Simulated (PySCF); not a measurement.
## Magnetic susceptibility: `InChI=1S/C6H7NOS/c7-4-6-2-1-3-9(8)5-6/h5H,1-3H2/t9-/m1/s1`

Molfile (atoms numbered from 1):
```
C6H7NOS
     RDKit          3D

 16 16  0  0  0  0  0  0  0  0999 V2000
    3.5183    0.7787    1.1422 N   0  0  0  0  0  0  0  0  0  0  0  0
    2.4483    0.6362    0.7572 C   0  0  0  0  0  0  0  0  0  0  0  0
    1.1322    0.4425    0.2650 C   0  0  0  0  0  0  0  0  0  0  0  0
    0.2930    1.4768    0.2327 C   0  0  0  0  0  0  0  0  0  0  0  0
   -1.4104    1.4356   -0.3858 S   0  0  0  0  0  4  0  0  0  0  0  0
   -2.1935    2.1697    0.6048 O   0  0  0  0  0  0  0  0  0  0  0  0
   -1.6257   -0.3763   -0.0468 C   0  0  0  0  0  0  0  0  0  0  0  0
   -0.5457   -1.1029   -0.8240 C   0  0  0  0  0  0  0  0  0  0  0  0
    0.8159   -0.9668   -0.1492 C   0  0  0  0  0  0  0  0  0  0  0  0
    0.5862    2.4580    0.5753 H   0  0  0  0  0  0  0  0  0  0  0  0
   -2.6241   -0.6370   -0.3945 H   0  0  0  0  0  0  0  0  0  0  0  0
   -1.5662   -0.5387    1.0281 H   0  0  0  0  0  0  0  0  0  0  0  0
   -0.5013   -0.6835   -1.8326 H   0  0  0  0  0  0  0  0  0  0  0  0
   -0.7906   -2.1631   -0.9161 H   0  0  0  0  0  0  0  0  0  0  0  0
    1.6048   -1.3256   -0.8160 H   0  0  0  0  0  0  0  0  0  0  0  0
    0.8512   -1.5947    0.7483 H   0  0  0  0  0  0  0  0  0  0  0  0
  1  2  3  0
  2  3  1  0
  3  4  2  0
  4  5  1  0
  5  6  2  0
  5  7  1  1
  7  8  1  0
  8  9  1  0
  9  3  1  0
  4 10  1  0
  7 11  1  0
  7 12  1  0
  8 13  1  0
  8 14  1  0
  9 15  1  0
  9 16  1  0
M  END
```

The calculation used GIAO B97-2/pcSseg-1 magnetisability, rotational g tensor and spin-rotation constants, non-relativistic, gas phase in PySCF 2.14.0. Geometry: GFN2-xTB.

Q: What are the magnetisability and the molar susceptibility?

A: Isotropic -1249 × 10⁻³⁰ J/T², or -75.2 × 10⁻⁶ cm³/mol; principal values -1329, -1248, -1170 × 10⁻³⁰ J/T², anisotropy 138 × 10⁻³⁰ J/T² (root of half the summed squared differences of the principal values). The susceptibility is in cgs units.

Q: Split it along the inertial axes a, b, c into diamagnetic and paramagnetic parts about the centre of mass, with the quadrupole moment.

A: 
| axis | χ (10⁻⁶ cm³/mol) | diamagnetic (10⁻⁶ cm³/mol) | paramagnetic (10⁻⁶ cm³/mol) | summed x² of all electrons (Å²) | quadrupole Θ (D Å) |
| --- | --- | --- | --- | --- | --- |
| a | -78.2 | -589.6 | 511.4 | 266.2 | -22.33 |
| b | -73.1 | -1235.5 | 1162.4 | 113.9 | +12.79 |
| c | -74.4 | -1612.7 | 1538.3 | 25.0 | +9.54 |

Anisotropies 2χaa − χbb − χcc = -8.8 and 2χbb − χaa − χcc = +6.4 × 10⁻⁶ cm³/mol. Θ is traceless in Buckingham's convention.

Q: And the rotational g tensor?

A: 
```tsv
axis	rotational constant (GHz)	g	nuclear part	electronic part
a	2.5774	-0.0310	0.5882	-0.6192
b	1.0000	-0.0242	0.5220	-0.5461
c	0.7623	-0.0172	0.5336	-0.5509
```
Asymmetric top; isotopes 12C, 1H, 14N, 16O, 32S; no vibrational averaging.

The PySCF run behind this (16 atoms in its input) took 50 s (wall time) on one thread of Intel Xeon Platinum 8259CL, with a peak memory of 0.85 GiB. The host was shared, so the time is rough.
